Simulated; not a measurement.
(1) Predict a relaxed structure of Cu(NCMe)H (C₂H₄CuN), charge 0, singlet, at B3LYP-D4/def2-SVP.

Answers

(1) 
```xyz
8

Cu   -1.487   -1.908   -1.453
N    -0.483   -0.632   -0.483
C     0.123    0.151    0.115
C     0.886    1.136    0.865
H     0.593    1.111    1.926
H     0.695    2.144    0.466
H     1.962    0.919    0.787
H    -2.288   -2.922   -2.224
```
Point group C3v (tolerance 0.1 Å). The metal has 2 neighbours: N 1.89 Å, H 1.50 Å. This is one stationary point.

Timing: the B3LYP-D4/def2-SVP relaxation behind this (8 atoms in its input) needed 6.5 s of wall time on 4 threads of Arm Neoverse V2. The host was shared with other jobs. The program was a development build.
